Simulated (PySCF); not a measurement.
Excitation energy of Rn⁺ by level of theory

Rn⁺ [Xe] 4f14 5d10 6s2 6p5 (2P) → Rn⁺ [Xe] 4f14 5d10 6s2 6p4 6d1 (high-spin determinant), as a difference of total energies. Computed with PySCF 2.14 in aug-cc-pVTZ-PP with ECP60MDF (6s5p4d2f, 55 functions), with a scalar-relativistic core potential. Correlated levels: valence: 5s2 5p6 5d10 frozen. The calculations carry no spin-orbit coupling.

```tsv
method	excitation energy (eV)
UHF	10.858
LDA	11.440
PBE	11.094
PBE0	11.221
r2SCAN	11.262
r2SCANh	11.289
BP86	11.182
M06	11.149
HSE06	11.228
MP2 (valence)	11.301
SCS-MP2 (valence)	11.394
```

**Question.** How much does correlation contribute at MP2 (valence)?

**Answer.** 11.301 − (10.858) = 0.443 eV, measured against UHF.

Spin-orbit coupling is strong in these open shells (close to jj coupling). The scalar numbers leave it out and a first-order estimate fails, so it can dominate the gap to the real levels.

The promoted electron is Rydberg-like, and one or two diffuse shells describe it only roughly, which tends to raise the upper state.

One determinant can mix LS terms or lose the atom's symmetry, so its energy needn't be that of a pure term.
